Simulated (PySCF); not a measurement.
Species: C₄H₆F₃S (doublet state).
Geometry (GFN2-xTB, Å), atoms numbered from 1 in this order:
```xyz
14
C4H6F3S angstrom
C     -0.6036   -1.5304   -0.5195
C     -0.7469   -0.5436    0.5069
S      0.9753   -0.2652    1.3518
C      1.9330    0.5221    0.0316
C     -1.2844    0.7922    0.0259
F     -2.6028    0.7045   -0.2235
F     -0.7182    1.2151   -1.1137
F     -1.1344    1.7793    0.9157
H     -0.5433   -2.5661   -0.2508
H     -0.3505   -1.2430   -1.5226
H     -1.3293   -0.8678    1.3704
H      1.6154    1.5523   -0.0984
H      2.9675    0.4905    0.3584
H      1.8214   -0.0404   -0.8891
```

The hyperfine couplings belong to this conformer and change with its torsions.

The species is `[C@@H]([CH2])(C(F)(F)F)SC` [radical].

Computed, not measured: UKS B3LYP, pcH-1 on C F H S, non-relativistic, mean-field spin-orbit, GIAO in PySCF 2.14.0. Geometry: GFN2-xTB, one conformer, isolated molecule. The geometry wasn't refined by DFT: couplings that depend on bond lengths, twists or pyramidal angles can differ widely from those at the functional's own minimum. No stability test was run, so a lower SCF solution isn't excluded.

Principal values of hyperfine tensors in MHz (contact, dipolar and spin–orbit terms together), for some of the nuclei:

```csv
atom,isotope,A1,A2,A3
C1,13C,5.42,6.69,229.82
H10,1H,-93.38,-57.95,-21.50
H9,1H,-91.57,-57.48,-19.85
H11,1H,30.92,33.63,44.51
C2,13C,-38.29,-29.53,-24.29
S3,33S,-6.51,-0.90,70.43
H14,1H,5.01,6.48,14.61
H13,1H,4.08,5.51,8.71
```

Q: Split each tensor into its isotropic and traceless parts, and turn a_iso into mT with g = 2.0032.

A: a_iso = (A1 + A2 + A3)/3, Ti = Ai − a_iso; 1 mT corresponds to 28.037 MHz. The tensors hold a spin–orbit part: the run splits a_iso into a_FC + a_SO, and T includes its anisotropic share.

```csv
atom,a_iso (MHz),a_FC,a_SO,a_iso (mT),T1,T2,T3
C1,80.64,80.69,-0.05,2.876,-75.23,-73.96,149.18
H10,-57.61,-57.62,0.01,-2.055,-35.77,-0.34,36.11
H9,-56.30,-56.32,0.02,-2.008,-35.27,-1.18,36.45
H11,36.35,36.38,-0.03,1.297,-5.43,-2.72,8.15
C2,-30.71,-30.70,-0.01,-1.095,-7.59,1.18,6.41
S3,21.01,20.79,0.22,0.749,-27.52,-21.91,49.43
H14,8.70,8.69,0.01,0.310,-3.69,-2.22,5.91
H13,6.10,6.09,0.01,0.218,-2.02,-0.59,2.61
```

Q: What spin density at the nucleus of C2 lies behind its contact coupling (g_N = 1.40482)?

A: a_FC = (2μ0/3) gₑ μB g_N μN ρ(0)/(2S·h) = 800.24 MHz × g_N × ρ(0)/(2S), with ρ in bohr⁻³. With a_FC = -30.70 MHz and 2S = 1, ρ(0) = -0.02731 bohr⁻³.

Q: C5 (13C, g_N = 1.40482) isn't in the table. Its spin density at the nucleus is 0.009238 bohr⁻³. What is its contact coupling?

A: By the same relation, a_FC = 10.39 MHz. Its full tensor has the principal values 9.19, 9.54, 12.44 MHz.

Q: Name the largest traceless tensor T of the table and describe it.

A: C1: -75.2, -74.0, 149.2 MHz (the dipolar term alone has -75.1, -74.1, 149.1), axial, in the ratio −1:−1:+2, the form that spin in one p orbital centred on that nucleus gives.

Q: What first-order splitting does C1 cause when the field lies along A1, A2 or A3 of its tensor (g taken as isotropic, no quadrupole term)?

A: 2 lines (I = 1/2), spaced by |A_i|/(g × 13.996): 0.19, 0.24, 8.20 mT along the axes of A1, A2 and A3.

Timing: the PySCF run behind this (14 atoms in its input) took 89 s of wall time on one thread of Arm Neoverse V2, with a peak memory of 1 GiB. The host was shared with other jobs.
